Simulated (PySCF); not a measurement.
## Substituent effects on heavy-element NMR

GIAO PBE0/pcSseg-1 with x2c-TZVPall-2c (s decontracted) on the heavy atoms, X2C, PBE0-D3(BJ)/def2-SVP geometries, gas phase, PySCF. M is the heaviest atom of each compound, L the lightest kind of atom bonded to it; the spin change is spin–orbit less spin-free X2C; one conformer each, equivalent atoms averaged; a dash stands where the basis or a missing run makes a value unusable.

Known, with spin–orbit coupling:
```csv
compound,M,"σ(M), ppm","δ(M), ppm (reference)",L,"σ(L), ppm","spin change at L, ppm","size of Vzz(M), au"
Rh(C5H4BH2)(CO)2,Rh,1341,-12774 (Rh(H2O)6(3+)),C,71.3,+0.1,1.56
```

Order these by σ(Rh) at this level, least shielded first.
A. RhCp(CO)2
B. Rh(C5H4CCH)(CO)2
C. Rh(C5H4Cl)(CO)2

## Answers

C (1212 ppm), B (1272 ppm), A (1392 ppm).

All values:
| compound | M | σ(M), ppm | δ(M), ppm (reference) | L | σ(L), ppm | spin change at L, ppm | size of Vzz(M), au |
| --- | --- | --- | --- | --- | --- | --- | --- |
| Rh(C5H4CCH)(CO)2 | Rh | 1272 | -12705 (Rh(H2O)6(3+)) | C | 89.4 | +0.7 | 1.85 |
| Rh(C5H4Cl)(CO)2 | Rh | 1212 | -12646 (Rh(H2O)6(3+)) | C | 77.7 | +4.8 | 1.95 |
| RhCp(CO)2 | Rh | 1392 | -12824 (Rh(H2O)6(3+)) | C | 93.9 | +0.7 | 1.96 |

Cost: 8 timed runs behind this (inputs of 15 to 17 atoms) needed 84 s to 11 min of wall time each (median 4.1 min), on one thread of various AMD EPYC and Intel Xeon processors. The hosts were shared with other jobs.
